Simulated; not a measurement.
Born–Oppenheimer molecular dynamics of CH5AlF2 (9 atoms, charge 0, multiplicity 1). It starts at the highest image of a converged band, a first-order saddle point between two minima.

Level of theory: RKS r2SCAN/def2-SVP.

```
ensemble                      : NVE (velocity Verlet)
time step                     : 0.5 fs
steps asked                   : 200
starting velocities drawn for : 100 K
seed                          : 7031
```

Frames 0.5 fs apart, positions in Å, forces in eV/Å.

Velocities at 60 fs (Å/ps):

```
Al 1.69 7.99 1.94
C 0.96 6.79 6.07
H -0.82 -9.23 -21.41
H 4.77 -6.23 -19.15
H -13.48 3.91 23.98
F -3.79 -3.97 -0.68
F 1.40 -4.18 -2.00
H -0.53 -54.72 -22.12
H -1.58 -74.81 -34.96
```

```xyz
9
Properties=species:S:1:pos:R:3:forces:R:3 time_fs=60 energy_less_start_eV=-0.742 T=921
Al -0.072 0.194 0.297 -1.06 -1.60 0.68
C 0.014 0.074 2.339 0.35 0.38 -1.48
H -0.863 -0.437 2.757 -0.12 0.09 -0.01
H 0.934 -0.480 2.627 -0.29 0.21 -0.20
H 0.090 1.099 2.735 -0.07 -0.07 0.30
F 1.262 -0.173 -0.604 0.52 0.36 -0.11
F -1.450 -0.104 -0.658 0.67 0.63 0.82
H -0.248 -4.947 -0.622 -0.95 0.47 -1.54
H 0.115 -5.125 -0.035 0.95 -0.47 1.54
9
Properties=species:S:1:pos:R:3:forces:R:3 time_fs=60.5 energy_less_start_eV=-0.736 T=914
Al -0.071 0.198 0.298 -1.10 -1.59 0.65
C 0.014 0.078 2.342 0.37 0.40 -1.52
H -0.864 -0.441 2.746 -0.12 0.07 0.02
H 0.936 -0.483 2.617 -0.33 0.26 -0.17
H 0.083 1.101 2.747 -0.05 -0.14 0.27
F 1.260 -0.175 -0.604 0.53 0.35 -0.11
F -1.450 -0.106 -0.659 0.70 0.64 0.85
H -0.250 -4.974 -0.635 -0.92 0.48 -1.47
H 0.115 -5.163 -0.051 0.92 -0.48 1.47
9
Properties=species:S:1:pos:R:3:forces:R:3 time_fs=61 energy_less_start_eV=-0.744 T=922
Al -0.070 0.202 0.299 -1.14 -1.58 0.62
C 0.015 0.081 2.344 0.35 0.43 -1.56
H -0.865 -0.446 2.736 -0.11 0.07 0.03
H 0.938 -0.485 2.607 -0.34 0.29 -0.12
H 0.076 1.102 2.760 -0.03 -0.21 0.24
F 1.259 -0.177 -0.604 0.54 0.35 -0.10
F -1.449 -0.108 -0.660 0.73 0.66 0.88
H -0.254 -5.000 -0.651 -0.68 0.38 -1.08
H 0.118 -5.202 -0.063 0.68 -0.37 1.08
9
Properties=species:S:1:pos:R:3:forces:R:3 time_fs=61.5 energy_less_start_eV=-0.753 T=931
Al -0.070 0.205 0.300 -1.17 -1.57 0.59
C 0.015 0.085 2.346 0.29 0.45 -1.58
H -0.866 -0.450 2.725 -0.09 0.07 0.05
H 0.938 -0.487 2.597 -0.33 0.31 -0.08
H 0.069 1.103 2.774 -0.01 -0.28 0.21
F 1.257 -0.178 -0.605 0.55 0.35 -0.09
F -1.448 -0.110 -0.661 0.75 0.67 0.91
H -0.259 -5.024 -0.670 -0.32 0.19 -0.50
H 0.122 -5.242 -0.072 0.32 -0.18 0.50
9
Properties=species:S:1:pos:R:3:forces:R:3 time_fs=62 energy_less_start_eV=-0.751 T=929
Al -0.069 0.209 0.301 -1.19 -1.56 0.56
C 0.016 0.089 2.349 0.20 0.47 -1.60
H -0.867 -0.454 2.715 -0.05 0.08 0.05
H 0.938 -0.488 2.586 -0.29 0.31 -0.03
H 0.062 1.104 2.788 0.02 -0.33 0.17
F 1.255 -0.180 -0.605 0.55 0.35 -0.08
F -1.447 -0.112 -0.661 0.77 0.68 0.93
H -0.265 -5.049 -0.691 0.06 -0.03 0.10
H 0.127 -5.282 -0.081 -0.06 0.04 -0.10
9
Properties=species:S:1:pos:R:3:forces:R:3 time_fs=62.5 energy_less_start_eV=-0.736 T=912
Al -0.069 0.212 0.302 -1.20 -1.54 0.52
C 0.017 0.092 2.350 0.07 0.49 -1.62
H -0.869 -0.458 2.704 0.00 0.09 0.05
H 0.937 -0.488 2.575 -0.24 0.29 0.02
H 0.055 1.103 2.802 0.04 -0.37 0.14
F 1.254 -0.182 -0.605 0.54 0.35 -0.07
F -1.446 -0.114 -0.662 0.78 0.69 0.95
H -0.271 -5.073 -0.711 0.40 -0.24 0.61
H 0.132 -5.323 -0.089 -0.40 0.24 -0.61
9
Properties=species:S:1:pos:R:3:forces:R:3 time_fs=63 energy_less_start_eV=-0.714 T=889
Al -0.069 0.215 0.303 -1.20 -1.52 0.49
C 0.018 0.096 2.351 -0.08 0.50 -1.63
H -0.870 -0.461 2.694 0.05 0.11 0.04
H 0.935 -0.487 2.565 -0.17 0.26 0.08
H 0.048 1.102 2.817 0.07 -0.40 0.10
F 1.252 -0.184 -0.606 0.53 0.35 -0.05
F -1.445 -0.115 -0.662 0.79 0.69 0.97
H -0.276 -5.098 -0.729 0.64 -0.41 0.98
H 0.136 -5.363 -0.099 -0.64 0.41 -0.98
9
Properties=species:S:1:pos:R:3:forces:R:3 time_fs=63.5 energy_less_start_eV=-0.694 T=868
Al -0.068 0.218 0.305 -1.20 -1.51 0.45
C 0.018 0.100 2.352 -0.24 0.50 -1.65
H -0.871 -0.465 2.684 0.11 0.14 0.04
H 0.933 -0.486 2.554 -0.09 0.22 0.13
H 0.042 1.100 2.832 0.09 -0.41 0.07
F 1.251 -0.185 -0.606 0.52 0.35 -0.03
F -1.443 -0.117 -0.662 0.80 0.70 0.99
H -0.279 -5.124 -0.745 0.78 -0.52 1.19
H 0.138 -5.401 -0.112 -0.78 0.52 -1.19
9
Properties=species:S:1:pos:R:3:forces:R:3 time_fs=64 energy_less_start_eV=-0.684 T=857
Al -0.068 0.221 0.306 -1.18 -1.49 0.41
C 0.019 0.104 2.353 -0.40 0.49 -1.66
H -0.872 -0.468 2.674 0.16 0.15 0.03
H 0.931 -0.484 2.544 0.00 0.18 0.18
H 0.035 1.096 2.847 0.12 -0.40 0.04
F 1.249 -0.187 -0.607 0.51 0.36 -0.01
F -1.442 -0.118 -0.663 0.80 0.70 1.00
H -0.280 -5.151 -0.758 0.83 -0.56 1.25
H 0.138 -5.439 -0.127 -0.83 0.57 -1.25
9
Properties=species:S:1:pos:R:3:forces:R:3 time_fs=64.5 energy_less_start_eV=-0.686 T=859
Al -0.068 0.224 0.307 -1.16 -1.47 0.37
C 0.020 0.109 2.353 -0.54 0.48 -1.67
H -0.873 -0.470 2.664 0.20 0.17 0.03
H 0.929 -0.482 2.534 0.09 0.13 0.23
H 0.029 1.092 2.863 0.14 -0.38 0.02
F 1.248 -0.189 -0.607 0.49 0.36 0.02
F -1.440 -0.119 -0.663 0.79 0.71 1.01
H -0.280 -5.180 -0.769 0.77 -0.54 1.15
H 0.137 -5.475 -0.145 -0.77 0.54 -1.15
9
Properties=species:S:1:pos:R:3:forces:R:3 time_fs=65 energy_less_start_eV=-0.697 T=871
Al -0.068 0.227 0.309 -1.13 -1.45 0.33
C 0.020 0.113 2.353 -0.67 0.45 -1.68
H -0.873 -0.472 2.654 0.23 0.18 0.03
H 0.927 -0.479 2.525 0.17 0.09 0.26
H 0.023 1.087 2.878 0.16 -0.34 0.00
F 1.247 -0.190 -0.608 0.46 0.37 0.04
F -1.439 -0.121 -0.662 0.79 0.71 1.02
H -0.278 -5.210 -0.776 0.60 -0.44 0.90
H 0.133 -5.510 -0.166 -0.60 0.44 -0.90
9
Properties=species:S:1:pos:R:3:forces:R:3 time_fs=65.5 energy_less_start_eV=-0.710 T=883
Al -0.069 0.229 0.310 -1.10 -1.42 0.28
C 0.021 0.117 2.353 -0.76 0.40 -1.69
H -0.873 -0.474 2.644 0.25 0.17 0.03
H 0.925 -0.477 2.516 0.23 0.05 0.29
H 0.018 1.081 2.893 0.17 -0.29 -0.01
F 1.246 -0.192 -0.608 0.44 0.37 0.07
F -1.437 -0.122 -0.662 0.77 0.71 1.02
H -0.274 -5.240 -0.782 0.34 -0.25 0.51
H 0.129 -5.544 -0.189 -0.34 0.26 -0.50
```

Of the whole run (100 fs, mean temperature of the second half 926 K): The conserved energy stayed within 0.14 meV per atom of its start (net change -0.12 meV per atom), so the integration is sound. The kinetic energy rose, since the run started high on the potential surface and went downhill. It ends in pieces (CH3AlF2 + H2), so much of that is their flight and rotation, not heat. A run of 0.1 ps of so small a system gives no equilibrium averages. The orbitals stay closed-shell, which can raise the energy where a bond breaks towards radicals; this wasn't checked here.

Run time: 7.3 min on 2 threads of Arm Neoverse V1, on a shared host, peak memory 0.13 GiB.
